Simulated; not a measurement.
Reactions of C$_{2}$H$_{8}$BNSi, SMILES `C=C[SiH2]BN`.

Program: an electronic-structure code. Geometries: PBE0-D4/def2-TZVP. ΔE: electronic, gas phase. CBS: MP2 limit from def2 TZ/QZ plus the TZ coupled-cluster correction, frozen cores. This one scheme is used for every species. Double bonds are as drawn, so ΔE can hold a change between cis and trans. Functionals use def2-TZVPP. def2 core potentials past Kr. For As, Ge, Sn outer-core shells are correlated without core-valence functions, which leaves a few kJ/mol of doubt a bond. Scalar relativity is left out up to krypton. One conformer a species, not always the lowest.

```tsv
reaction	ωB97X-V (kcal/mol)	MP2/CBS(def2) (kcal/mol)
`C=C[SiH2]BN` + `C/C=C\F` → `C/C(BN)=C\F` + `C=C[SiH3]`	-11.0	-12.9
`C=C[SiH2]BN` + `C[SiH2][SiH](O)O` → `C=C[SiH2][SiH](O)O` + `C[SiH2]BN`	-0.9	-0.6
`C=C[SiH2]BN` + `[SnH4]` → `N[BH][SnH3]` + `C=C[SiH3]`	-2.8	-6.0
`C=C[SiH2]BN` + `F[SiH](F)[S][GeH3]` → `C=C[SiH2]S[SiH](F)F` + `N[BH][GeH3]`	-7.7	-9.6
`C=C[SiH2]BN` + `[CH3][AlH][SiH2]F` → `[CH3][AlH][BH]N` + `C=C[SiH2][SiH2]F`	4.1	4.0
`C=C[SiH2]BN` + `[AsH3]` → `C=C[SiH2][AsH2]` + `BN`	-11.7	-14.8
`C=C[SiH2]BN` + `N[SiH2][SiH3]` → `NB[SiH2][SiH3]` + `C=C[SiH2]N`	-4.7	-5.0
`C=C[SiH2]BN` + H₂O → `NB[SiH2]O` + `C=C`	-19.6	-18.3
`C=C[SiH2]BN` + NH₃ → `C=C[SiH2]N` + `BN`	-16.2	-17.5
`C=C[SiH2]BN` + `NC(=O)S` → `C=C[SiH2]C(=O)S` + `NBN`	-20.0	-23.9
```

(1) Give the CCSD(T)/CBS values in the same order. (Estimate.)

Largest T1 diagnostic: 0.016, for `C=C[SiH2]C(=O)S`.

Answers

(1) The program gave: -11.2, -0.7, -4.7, -8.6, 4.1, -12.7, -4.8, -18.4, -15.8, -22.6 kcal/mol.

Wall times of runs on species here (3 to 14 atoms): PBE0-D4/def2-TZVPP single point (28 runs), 0.2 to 7.5 s each on 2 to 4 threads, plus one NVIDIA H100 GPU for 3 of the runs; PBE0-D4/def2-TZVP vibrational analysis (17 runs), 0.8 s to 5.3 min each on 2 to 4 threads. They ran on various AMD EPYC, Arm Neoverse and Intel Xeon processors (where recorded). Some hosts and some GPUs were shared with other jobs. The program was a development build.
